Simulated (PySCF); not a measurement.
# Static response to an electric field

C6H6O2.
Cartesian coordinates in Å at the GFN2-xTB level; atoms count from 1:
```xyz
14
C6H6O2 angstrom
C     -1.5055   -1.3524    0.6388
C     -0.8335   -0.2108    0.5214
C      0.5753   -0.1525    0.3654
C      1.7663   -0.0635    0.2218
C      3.1964    0.0058    0.0511
O     -1.3933    1.0718    0.5679
C     -2.6508    1.3231    0.2516
O     -3.4971    0.5670   -0.1202
H     -0.9717   -2.2849    0.6061
H     -2.5724   -1.3862    0.7534
H      3.6916   -0.0863    1.0175
H      3.4699    0.9602   -0.3975
H      3.5332   -0.8023   -0.5976
H     -2.8090    2.4105    0.3781
```

Level: B3LYP/def2-SVPD (PySCF), static field, nuclei fixed, core orbitals frozen in the response. The polarisability tensor in these axes (au):

```
x   122.32   4.79  -2.97
y     4.79  75.31  -2.01
z    -2.97  -2.01  52.46
```

Give the principal values, the mean and the anisotropy Δα = √{½[(α1 − α2)² + (α2 − α3)² + (α1 − α3)²]}.

Principal values 52.19, 74.96 and 122.95 au; mean 83.36 au = 12.35 Å³ = 13.74 × 10⁻⁴⁰ C²·m²/J; Δα = 62.56 au (75 % of the mean).

What is the dipole moment, and where does it point?

(2.94, 0.20, 0.46) D, 2.98 D in size, pointing from the negative to the positive side. Measured along this direction, the outermost atoms are O8 at the negative end and H11 at the positive end.

How large is μ²/3kT at 350 K beside α?

In Gaussian units μ²/3kT = 61.42 Å³ against 12.35 Å³, a ratio of 4.97; the Debye molar polarisation (4π/3)N_A(α + μ²/3kT) is 186.1 cm³/mol, leaving out the vibrational part.

What depolarisation ratio follows for Rayleigh scattering of linearly polarised light, taking the static tensor?

ρ = 3Δα²/(45ᾱ² + 4Δα²) = 11742.9/(312731 + 15657.2) = 0.0358.

Directions of the eigenvectors, and the extent of the frame along each?

Largest value along (0.99, 0.10, -0.04), where the nuclei span 7.03 Å; middle along (-0.10, 0.99, -0.07), 4.87 Å; least along (0.04, 0.08, 1.00), 1.67 Å. The response follows the extents in order.

In TDDFT the mean static polarisability is Σ f/ω² over all singlet excitations (ω in hartree). How much of it do the 8 lowest give? Their energies (eV) and oscillator strengths: 5.11, 0.0850; 5.31, 0.0238; 5.54, 0.0124; 5.84, 0.1070; 6.04, 0.0552; 6.23, 0.0023; 6.54, 0.0171; 6.69, 0.0745.

They add up to 8.35 au, 10.0 % of the 83.36 au; the largest single term is 2.41 au, from the state at 5.11 eV. Terms in order: 2.41, 0.63, 0.30, 2.32, 1.12, 0.04, 0.30, 1.23 au. Higher excitations give the rest. The strengths listed sum to 0.377.

The structure is a single GFN2-xTB conformer in the gas phase; no vibrational or solvent corrections.

Time and hardware: the TDDFT B3LYP/def2-SVPD run behind this (14 atoms in its input) took 24 s of wall time on one thread (processor not recorded).
